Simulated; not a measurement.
Neutral rutherfordium, 104 electrons, occupied as [Rn] 5f14 6d2 7s2 (the NIST ground configuration). All-electron calculation, scalar-relativistic Kohn-Sham, Slater X-alpha with alpha = 0.667, spin-polarised, spherical densities, point nucleus; open shells are filled with parallel spins first (spin-orbit coupling, left out, can overturn this in heavy ions). Program: a radial shooting solver on a logarithmic mesh with Libxc functionals.

Radial electron density D(r) = 4 pi r^2 rho(r):

```
   r/bohr * D(r) (the largest magnitude, 212, reaches the edge; | marks zero)
 0.000919 |          *
 0.001078 |            *
 0.001266 |              *
 0.001485 |                *
 0.001743 |                   *
 0.002045 |                      *
   0.0024 |                          *
 0.002817 |                             *
 0.003305 |                                *
 0.003879 |                                   *
 0.004552 |                                      *
 0.005342 |                                       *
 0.006319 |                                        *
 0.007415 |                                        *
 0.008702 |                                      *
  0.01021 |                                    *
  0.01198 |                                   *
  0.01406 |                                  *
   0.0165 |                                   *
  0.01937 |                                      *
  0.02273 |                                           *
  0.02667 |                                                 *
   0.0313 |                                                     *
  0.03673 |                                                      *
   0.0431 |                                                   *
  0.05058 |                                              *
  0.05936 |                                           *
  0.06965 |                                            *
  0.08174 |                                                 *
  0.09592 |                                                     *
   0.1126 |                                                    *
   0.1321 |                                            *
    0.155 |                                    *
   0.1819 |                                   *
   0.2135 |                                       *
   0.2505 |                                        *
    0.294 |                                  *
    0.345 |                        *
   0.4049 |                *
   0.4751 |              *
   0.5575 |              *
   0.6543 |             *
   0.7678 |          *
    0.901 |        *
    1.066 |     *
    1.251 |   *
    1.468 |  *
    1.723 | *
    2.021 |*
    2.372 |*
    2.784 *
    3.267 *
    3.834 *
    4.499 *
    5.279 *
    6.195 *
     7.27 *
    8.532 *
    10.01 *
    11.75 *
```

D(r) has 5 maxima, at r = 0.00647, 0.0350, 0.101, 0.239, 0.549 bohr, and minima at 0.0141, 0.0623, 0.173, 0.479 bohr, inside which lie 1.80, 10.66, 30.29, 63.31 electrons.

The run behind this took 0.47 s (wall time) on one thread (processor not recorded).
